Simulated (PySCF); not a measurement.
## SMILES C=CB(C)C, C4H9B

Molfile (atoms numbered from 1):
```
C4H9B
     RDKit          3D

 14 13  0  0  0  0  0  0  0  0999 V2000
    2.0259   -0.6970   -0.6358 C   0  0  0  0  0  0  0  0  0  0  0  0
    1.1018   -0.6406    0.3254 C   0  0  0  0  0  0  0  0  0  0  0  0
   -0.2837    0.0554    0.1684 B   0  0  0  0  0  0  0  0  0  0  0  0
   -0.7523    0.6862   -1.1875 C   0  0  0  0  0  0  0  0  0  0  0  0
   -1.2308    0.1265    1.4161 C   0  0  0  0  0  0  0  0  0  0  0  0
    2.9825   -1.1927   -0.4952 H   0  0  0  0  0  0  0  0  0  0  0  0
    1.8625   -0.2443   -1.6094 H   0  0  0  0  0  0  0  0  0  0  0  0
    1.3473   -1.1204    1.2737 H   0  0  0  0  0  0  0  0  0  0  0  0
    0.0161    0.8300   -1.9488 H   0  0  0  0  0  0  0  0  0  0  0  0
   -1.2748    1.6351   -1.0309 H   0  0  0  0  0  0  0  0  0  0  0  0
   -1.5079    0.0110   -1.6133 H   0  0  0  0  0  0  0  0  0  0  0  0
   -1.1554   -0.7429    2.0750 H   0  0  0  0  0  0  0  0  0  0  0  0
   -0.8902    0.9833    2.0178 H   0  0  0  0  0  0  0  0  0  0  0  0
   -2.2811    0.3135    1.1810 H   0  0  0  0  0  0  0  0  0  0  0  0
  1  2  2  0
  2  3  1  0
  3  4  1  0
  3  5  1  0
  1  6  1  0
  1  7  1  0
  2  8  1  0
  4  9  1  0
  4 10  1  0
  4 11  1  0
  5 12  1  0
  5 13  1  0
  5 14  1  0
M  END
```

Computed, not measured: TDDFT CAM-B3LYP/def2-TZVPD excited states, vertical, gas phase (PySCF 2.14.0). Geometry: PBE0-D3(BJ)/def2-TZVP.

How strongly do the lowest singlets absorb one photon, and two photons of half the energy?

δ for parallel linear polarisation; σ at the peak of a Lorentzian of half width 0.1 eV, single beam; Ω is circular over linear.
| state | E (eV) | f | photon λ (nm) | δ (au) | σ (GM) | Ω | main |
| --- | --- | --- | --- | --- | --- | --- | --- |
| S1 | 5.63 | 0.001 | 441 | 0.56 | 0.01 | 1.50 | HOMO−1→LUMO 0.86, HOMO−2→LUMO 0.12 |
| S2 | 5.92 | 0.000 | 419 | 1.83 | 0.02 | 0.79 | HOMO−2→LUMO 0.84, HOMO−1→LUMO 0.11 |
| S3 | 6.29 | 0.355 | 394 | 77 | 1.12 | 0.79 | HOMO→LUMO 0.97 |
| S4 | 7.36 | 0.049 | 337 | 15 | 0.30 | 1.50 | HOMO→LUMO+1 0.76, HOMO→LUMO+3 0.15 |
| S5 | 7.70 | 0.003 | 322 | 1.01 | 0.02 | 1.50 | HOMO−3→LUMO 0.66, HOMO−5→LUMO 0.18 |
| S6 | 7.93 | 0.051 | 313 | 10.4 | 0.24 | 1.47 | HOMO−1→LUMO+1 0.77, HOMO−2→LUMO+1 0.16 |

Among these, the strongest one-photon state is S3, the strongest two-photon state S3, with a dipole change of 2.3 D (relaxed, norm of the difference vector).

The PySCF run behind this (14 atoms in its input) took 25 s of wall time on one thread of AMD EPYC 9R45. The host was shared, so the time is rough.
